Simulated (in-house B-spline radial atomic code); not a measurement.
A calculation on At⁴⁺ (an excited or competing configuration): its settings, and results tabulated from the run. Method: Dirac-Hartree-Fock, average of configuration, Fermi nucleus of rms radius 5.53912 fm. Calculated with an all-electron radial atomic-structure program (B-spline basis).

Command:
```bash
python run_scf.py task.json out
```
Settings (nuclear radius in fm, mass in u):
```
Z                85
configuration    [Xe] 4f14 5d10 5f1 6s1 6p1
hamiltonian      dirac
method           hf
spin_polarised   False
nucleus          fermi
rms_radius       5.53912
atomic_mass      209.98715
speed_of_light   137.035999084
```

Output (hartree, bohr):
```
 radial grid: 73 intervals, B-splines of order 8, outer radius 40.8511 bohr

 iter        energy (Eh)    residual
    1      -22901.552817    1.23e+00
    2      -22904.669760    1.38e-01
    3      -22905.037146    3.90e-02
    4      -22905.072720    1.35e-02
    5      -22905.077989    4.08e-03
    6      -22905.078478    7.50e-04
    7      -22905.078485    2.18e-04
    8      -22905.078486    4.90e-05
    9      -22905.078486    1.52e-06
   10      -22905.078486    2.55e-07

 total energy                    -22905.07849
 kinetic                           26992.1022
 electron-nucleus                 -58115.4458
 electron-electron                  8218.2652

 first-order corrections (not in the total)
   Gaunt                            31.5106
   retardation                      -3.3381
   frequency dependence             -0.6754
   self-energy                      24.2727
   Uehling                          -5.4029
   Wichmann-Kroll                    0.2609
   recoil                            0.0353

 orbital      occ     eigenvalue          <r>       <r^2>       <1/r>     <1/r^3>       r_max    small
 1s1/2      2.000     -3543.7367    0.0152882  0.00032527     107.136           -    0.009303  1.06e-01
 2s1/2      2.000      -649.5040      0.06356  0.00485152     26.6754           -     0.05453  2.47e-02
 2p1/2      2.000      -623.5528    0.0520314  0.00340416      26.583           -      0.0397  2.47e-02
 2p3/2      4.000      -527.8677    0.0612892  0.00457673     20.7914       26512     0.04773  2.15e-02
 3s1/2      2.000      -162.4755     0.165063   0.0313284     9.77924           -      0.1534  8.37e-03
 3p1/2      2.000      -150.7887     0.155939   0.0284423     9.67536           -      0.1428  8.30e-03
 3p3/2      4.000      -128.9602     0.172669   0.0346594     8.16191      6380.8      0.1588  7.38e-03
 3d3/2      4.000      -110.1483     0.149899   0.0263812     8.04354     1118.88      0.1232  7.24e-03
 3d5/2      6.000      -105.5978     0.154945   0.0280598     7.71467     899.775      0.1275  6.99e-03
 4s1/2      2.000       -41.0346     0.362907    0.148703     4.15056           -      0.3439  2.90e-03
 4p1/2      2.000       -35.8737     0.363421    0.150307     4.03921           -      0.3413  2.81e-03
 4p3/2      4.000       -30.3509     0.396795    0.178896     3.53814     1604.55      0.3726  2.48e-03
 4d3/2      4.000       -21.9825     0.398799    0.183484     3.34256     259.173       0.363  2.27e-03
 4d5/2      6.000       -20.9423      0.40954    0.193263     3.22814     203.662      0.3726  2.18e-03
 5s1/2      2.000        -9.4284     0.797295     0.71085     1.73493           -      0.7412  7.93e-04
 5p1/2      2.000        -7.5072     0.842177    0.797054     1.62241           -      0.7719  7.13e-04
 5p3/2      4.000        -6.3800     0.921038    0.952738     1.44599     308.116       0.842  6.12e-04
 4f5/2      6.000        -9.9761     0.413482    0.202498     2.90818     46.3908      0.3264  1.81e-03
 4f7/2      8.000        -9.7306     0.419196    0.208006     2.86493      43.855      0.3308  1.78e-03
 5d3/2      4.000        -3.5183      1.08099     1.33149     1.20988     37.8244      0.9441  4.47e-04
 5d5/2      6.000        -3.3642      1.11499     1.41611      1.1667     29.0157      0.9721  4.20e-04
 5f5/2      0.429        -0.9801      2.34411     6.50455    0.542959      1.2659       1.865  9.41e-05
 5f7/2      0.571        -0.9797      2.35635     6.56105    0.538627     1.20173       1.881  9.26e-05
 6s1/2      1.000        -2.3383      1.82703      3.7185    0.713685           -       1.678  1.78e-04
 6p1/2      0.333        -1.8446      2.06354     4.74731    0.622399           -       1.874  1.36e-04
 6p3/2      0.667        -1.6787      2.24787     5.61766    0.562453      46.389       2.051  1.15e-04
```

Run time, properties included: 2.9 s on 1 thread of Arm Neoverse N1, on a shared host.

For the Dirac Hamiltonian the kinetic term is c α·p + (β - 1)c².
